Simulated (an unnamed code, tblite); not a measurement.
Series CuX(AsMe3): vertical triplet (eV) at several levels, gas phase, relaxed structures; the unnamed code, xTB through tblite. xTB has no spin-polarisation term. Names give formal oxidation states. The structures are stationary points that may keep the symmetry of their start.

```tsv
species	state	geometry	GFN1-xTB	GFN2-xTB	PBE-D4/def2-TZVP	r2SCAN-D4/def2-TZVP	PBE0-D4/def2-TZVP
Cu(AsMe3)H (C3H10AsCu)	singlet	PBE-D4/def2-SVP	4.42	4.89	4.36	4.18	4.25
Cu(AsMe3)(CN) (C4H9AsCuN)	singlet	r2SCAN-D4/def2-SVP	3.87	4.36	4.68	4.55	4.71
```

Q: Estimate the rows for Cu(AsMe3)Me (C4H12AsCu) (singlet, PBE-D4/def2-SVP geometry).

A: 
| species | state | geometry | GFN1-xTB | GFN2-xTB | PBE-D4/def2-TZVP | r2SCAN-D4/def2-TZVP | PBE0-D4/def2-TZVP |
| --- | --- | --- | --- | --- | --- | --- | --- |
| Cu(AsMe3)Me (C4H12AsCu) | singlet | PBE-D4/def2-SVP | 4.11 | 5.17 | 4.28 | 4.12 | 4.19 |

Over the 3 species that have every level, the mean is 4.14 at GFN1-xTB, 4.81 at GFN2-xTB, 4.44 at PBE-D4/def2-TZVP, 4.28 at r2SCAN-D4/def2-TZVP, 4.38 at PBE0-D4/def2-TZVP.

The unnamed code was a development build.
